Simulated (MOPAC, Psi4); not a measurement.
A ladder of methods for SnHSCl (SMILES [SH][Sn][Cl])

SnHSCl: 4 atoms, total charge 0, spin state singlet. SMILES: `[SH][Sn][Cl]`. Geometry: relaxed at PBE0-D4/def2-TZVP.

Each level gives the HOMO–LUMO gap (eV). The values are calculated.

```
                                                                level                    kind  program  value (eV)   CPU time
                                                                  PM7          semi-empirical    MOPAC        8.64          –
                                         HF/def2-SVP (core potential)            Hartree–Fock     Psi4        9.52      6.4 s
                                        PBE/def2-SVP (core potential)                     GGA     Psi4        3.02      9.5 s
                                       TPSS/def2-SVP (core potential)                meta-GGA     Psi4        3.14       37 s
                                     M06-2X/def2-SVP (core potential)         hybrid meta-GGA     Psi4        6.51       36 s
                                      HSE06/def2-SVP (core potential)  range-separated hybrid     Psi4        3.90       21 s
                   wB97X-D/def2-SVP (density fitting, core potential)  range-separated hybrid     Psi4        7.98      5.2 s
DSD-PBEP86/def2-SVP (core potential, density fitting for correlation)           double hybrid     Psi4        7.71      9.5 s
```

The values span 3.02 to 9.52 eV. Orbital gaps aren't excitation energies, and those of double hybrids come from the SCF part alone; they tend to grow with the share of exact exchange. CPU times are rough (shared hosts, several kinds of processor).

Wall times with 4 atoms in the input: Psi4 (7 runs), 5.4 to 38 s each. They ran on one thread of various AMD EPYC and Intel Xeon processors. Each time covers all that its run computed. The machines were shared with other jobs, which can slow a run.
